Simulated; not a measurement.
Species: No IV. Configuration: [Rn] 5f13.

All-electron calculation, scalar-relativistic Kohn-Sham, r2SCAN, spin-unpolarised, spherical densities, finite nucleus; meta-GGA in the generalised Kohn-Sham scheme; Fermi nuclear charge, rms radius 5.9 fm (estimated from 0.836 A^(1/3) + 0.57 fm). Program: a radial shooting solver on a logarithmic mesh with Libxc functionals.

Energy parts (hartree):
total: -36544.3306
kinetic: 45165.0481
electron-nucleus: -94433.8976
Hartree: 13295.1635
exchange-correlation: -570.6446

Orbitals (lengths in bohr, moments of r in powers of bohr; r(max) is where P^2 peaks):
| orbital | occ. | eigenvalue (hartree) | <r^4> | <r> | r(max) |
|---|---|---|---|---|---|
| 1s | 2 | -5517.070 | 1.106e-07 | 0.01161 | 0.006631 |
| 2s | 2 | -1077.304 | 0.00001432 | 0.04868 | 0.04083 |
| 2p | 6 | -857.6851 | 0.00001475 | 0.04691 | 0.03612 |
| 3s | 2 | -282.0433 | 0.0005031 | 0.1260 | 0.1165 |
| 3p | 6 | -222.3107 | 0.0006589 | 0.1328 | 0.1220 |
| 3d | 10 | -178.4766 | 0.0005190 | 0.1216 | 0.1005 |
| 4s | 2 | -77.06704 | 0.009654 | 0.2701 | 0.2584 |
| 4p | 6 | -57.59753 | 0.01424 | 0.2955 | 0.2812 |
| 4d | 10 | -40.80593 | 0.01749 | 0.3054 | 0.2838 |
| 4f | 14 | -24.07166 | 0.01741 | 0.2946 | 0.2425 |
| 5s | 2 | -18.72480 | 0.1562 | 0.5474 | 0.5249 |
| 5p | 6 | -12.48444 | 0.2672 | 0.6219 | 0.5889 |
| 5d | 10 | -6.66494 | 0.5066 | 0.7153 | 0.6540 |
| 6s | 2 | -3.50817 | 3.683 | 1.197 | 1.096 |
| 6p | 6 | -2.03848 | 9.433 | 1.500 | 1.333 |
| 5f | 13 | -1.35310 | 2.976 | 1.003 | 0.7787 |

The highest occupied level is 5f at -36.820 eV. The electron density at the nucleus is 1.636e+07 e/bohr^3 (large components only). Summed over all electrons, <r^2> = 46.85 bohr^2, which gives a Langevin (diamagnetic) susceptibility term of -37.1 x 10^-6 cm^3/mol.

Cost: the calculation behind this took 0.18 s (wall time) on one thread (processor not recorded).
